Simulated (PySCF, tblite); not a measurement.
C8H11AlS.
SMILES: `c1csc([C@H]2CC[CH2][AlH]2)c1`

Jobs on this species (21 atoms, 88 electrons) with PySCF (density fitting). Hardware of each: an Arm Neoverse V1 with one thread, no GPU (shared host). The host was shared with other jobs, so the times are rough.

| level and settings | work | basis functions | SCF cycles | wall time |
| --- | --- | --- | --- | --- |
| PBE0-D3(BJ)/def2-SVP, grid level 1 | geometry optimisation from a GFN2-xTB start | 203 | ? | ? |
| PBE0/pcSseg-1, IEF-PCM water | shieldings, ring-centre shieldings | 239 | 13 | 71 s |
| PBE0/pcSseg-1, IEF-PCM acetonitrile | shieldings, ring-centre shieldings, charges and field gradients | 239 | 13 | 72 s |

Task: Fill in the missing figures.

Result: 
- PBE0-D3(BJ)/def2-SVP, grid level 1; geometry optimisation from a GFN2-xTB start: 6.3 min, 87 SCF cycles

Task: What do all jobs in the table cost together?

Result: About 8.7 min; the longest takes about 73 % of that, and about 5.3 times as long as the shortest.


Compound: C₆H₁₅GeN.
SMILES with atom numbers: `[CH3:1][N:2]([CH3:3])[GeH:4]1[CH2:5][CH2:6][CH2:7][CH2:8]1` (hydrogens: H9, H10, H11 on C1; H12, H13, H14 on C3; H15 on Ge4; H16, H17 on C5; H18, H19 on C6; H20, H21 on C7; H22, H23 on C8)

Jobs on this species (23 atoms, 90 electrons) with PySCF (density fitting) and tblite. Hardware of each: one thread, Intel Xeon Platinum 8488C (x86_64) (shared host). Other jobs ran on the host; a repeat could differ by tens of per cent or more.

```tsv
level and settings	work	basis functions	SCF cycles	wall time
GFN2-xTB	L-BFGS relaxation	–	–	–
PBE0/pcSseg-1	shieldings, ring-centre shieldings, charges and field gradients	235	12	52 s
GFN2-xTB	Hessian by finite differences	–	–	–
```

Fill in the missing figures.

Species: C₄H₅F.
SMILES: `C#CCCF`

Jobs on this species (10 atoms, 38 electrons) with PySCF (density fitting). Hardware of each: Arm Neoverse V1, one thread, no GPU (shared host). The host was shared with other jobs, so the times are rough.

```
level and settings                                     work  basis functions  SCF cycles  wall time
      PBE/pcSseg-2                               shieldings              250           ?          ?
    B3LYP/pcSseg-2                               shieldings              250           ?          ?
    B97-D/pcSseg-2                               shieldings              250          14       29 s
      LDA/pcSseg-2                               shieldings              250          15       26 s
      PBE0/cc-pVDZ  shieldings, charges and field gradients               95          14      6.0 s
      KT3/pcSseg-2                               shieldings              250          16       32 s
      PBE0/cc-pVTZ  shieldings, charges and field gradients              220          14       19 s
       HF/pcSseg-2                               shieldings              250          10       10 s
     BLYP/pcSseg-2                               shieldings              250          15       31 s
```

Problem. Fill in the missing figures.

Solution. 
- PBE/pcSseg-2; shieldings: 30 s, 14 SCF cycles
- B3LYP/pcSseg-2; shieldings: 20 s, 14 SCF cycles

Problem. What do all jobs in the table cost together?

Solution. About 3.4 min; the longest takes about 16 % of that, and about 5.3 times as long as the shortest.
